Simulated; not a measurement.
Polarisabilities and homonuclear dispersion coefficients (atomic units). All-electron calculation, non-relativistic Kohn-Sham, PBE, spin-polarised, spherical densities, point nucleus. Program: a radial shooting solver on a logarithmic mesh with Libxc functionals. Response by self-consistent Sternheimer equations with the Hartree and adiabatic LDA kernel. For heavy and open-shell atoms this level of theory can miss by tens of per cent. "Uncoupled" leaves out the induced potential. Quadrupole and octupole values are given only where no p, d or f shell is open. The Sternheimer factor gamma scales a distant field gradient at the nucleus by 1 - gamma.

species  configuration  alpha1 (bohr^3)  alpha1, uncoupled  alpha2 (bohr^5)  alpha3 (bohr^7)     C6     C8  Sternheimer gamma  recommended alpha1
Hg                [Hg]            58.79              114.8            632.4            12370  595.3  34750              -42.7      33.91 +/- 0.34
Tl+               [Hg]            30.44              61.22            189.2             2209  243.4   8630              -37.1                   -
Pb2+              [Hg]            19.76              39.61            86.95            742.7  132.9   3442              -33.4                   -
Bi3+              [Hg]            14.18              28.16            48.36            329.2  82.93   1701              -30.6                   -
Po4+              [Hg]            10.80              21.21            30.02            171.1      -      -              -28.3                   -
At5+              [Hg]            8.543              16.61            20.03            98.78  39.78  579.1              -26.3                   -
Rn6+              [Hg]            6.951              13.39            14.06            61.55  29.39  373.5              -24.6                   -
Fr7+              [Hg]            5.777              11.04            10.26            40.71  22.36  252.0              -23.1                   -
Ra8+              [Hg]            4.881              9.255            7.711            28.31  17.41  176.0              -21.8                   -

Recommended values: Schwerdtfeger and Nagle, table of static dipole polarisabilities (2023 update), measured or computed.

Beside tabulated values, note that relativity, absent from the non-relativistic runs, is large for the heavy elements.

Run times: 9 timed runs behind this needed 1.9 to 5.9 s of wall time each (median 2 s), on one thread (processor not recorded).
